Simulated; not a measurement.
The numbers below are computed, except where a source is named.
K, configuration [Ar] 4s1. Level of theory: scalar-relativistic Kohn-Sham, Wu-Cohen GGA, spin-polarised, spherical densities, finite nucleus; open shells are filled with parallel spins first; Fermi nuclear charge, rms radius 3.4349 fm (a radial shooting solver on a logarithmic mesh with Libxc functionals).

Normalised radial functions P(r) = r R(r), r in bohr:

```
   r/bohr * 2p down, o 3p down (the largest magnitude, 1.63, reaches the edge; | marks zero, & curves that meet)
 0.005286                             &
 0.006938                             &
  0.00918                             &
  0.01205                             &
  0.01594                             o*
   0.0211                             o*
  0.02769                             |o*
  0.03664                             |o *
  0.04848                             | o  *
  0.06363                             |  o    *
  0.08419                             |   o       *
   0.1114                             |    o          *
   0.1462                             |     o              *
   0.1935                             |      o                 *
   0.2539                             |      o                   *
    0.336                             |    o                    *
   0.4446                             o                    *
   0.5835                        o    |             *
   0.7721                  o          |      *
    1.022               o             |  *
    1.341               o             |*
    1.774                  o          *
    2.347                      o      *
    3.081                          o  *
    4.077                            o*
    5.351                             &
     7.08                             &
    9.368                             &
     12.3                             &
    16.27                             &
```

2p down: eigenvalue -280.06 eV, 0 radial nodes, <r> = 0.351 bohr, 90 % of the charge inside 0.580 bohr. 3p down: eigenvalue -18.684 eV, 1 radial node at r = 0.451 bohr, <r> = 1.43 bohr, 90 % of the charge inside 2.23 bohr.

Cost: the run behind this took 0.15 s of wall time on one thread (processor not recorded).
